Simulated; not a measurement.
Reactions of CH7AlFNSi, SMILES `N[SiH](F)[CH2][AlH2]`.

Calculated with an electronic-structure code (gas phase, PBE0-D4/def2-TZVP geometries, no zero-point term in ΔE). CCSD(T)/CBS adds triple-zeta CCSD(T) − MP2 to the extrapolated MP2 energy (def2 sets, frozen cores). This one scheme is used for every species. Each species was taken in one conformer, which may not be the lowest. Close contacts that the SMILES don't draw, and that count in the energies: Al···F 2.03 Å in `N[SiH](F)[CH2][AlH2]`; Cl···B 2.15 Å in `BC(F)Cl`.

**Question.** Order these by ΔE at CCSD(T)/CBS, lowest first. (Best estimate.)
A. `N[SiH](F)[CH2][AlH2]` + H₂O → `N[SiH](F)CO` + `[AlH3]`
B. `N[SiH](F)[CH2][AlH2]` + CH₄ → `C[SiH](N)[CH2][AlH2]` + H–F
C. `N[SiH](F)[CH2][AlH2]` + HCl → `N[SiH](F)Cl` + `[CH3][AlH2]`
D. `N[SiH](F)[CH2][AlH2]` + NH₃ → `N[SiH](N)F` + `[CH3][AlH2]`
E. `N[SiH](F)[CH2][AlH2]` + `BC` → `N[SiH2]F` + `CB[CH2][AlH2]`
F. `N[SiH](F)[CH2][AlH2]` + `CC(N)CN` → `C[CH]([AlH2])CN` + `NC[SiH](N)F`
G. `N[SiH](F)[CH2][AlH2]` + `BC(F)Cl` → `B[C@@H](F)[Si@@H](N)F` + `[AlH2][CH2]Cl`

**Answer.** C (-60.5 kJ/mol), D (-26.6 kJ/mol), E (+3.2 kJ/mol), G (+71.0 kJ/mol), F (+94.7 kJ/mol), A (+160.0 kJ/mol), B (+188.3 kJ/mol).

Largest T1 diagnostic: 0.012, for `BC(F)Cl`.

Wall-clock times of runs on species here (2 to 15 atoms): PBE0-D4/def2-TZVP relaxation (21 runs), 0.65 to 86 s each; PBE0-D4/def2-TZVP vibrational analysis (19 runs), 0.8 s to 5 min each. They ran on 2 to 4 threads of various AMD EPYC, Arm Neoverse and Intel Xeon processors (where recorded). Some hosts were shared with other jobs. The program was a development build.
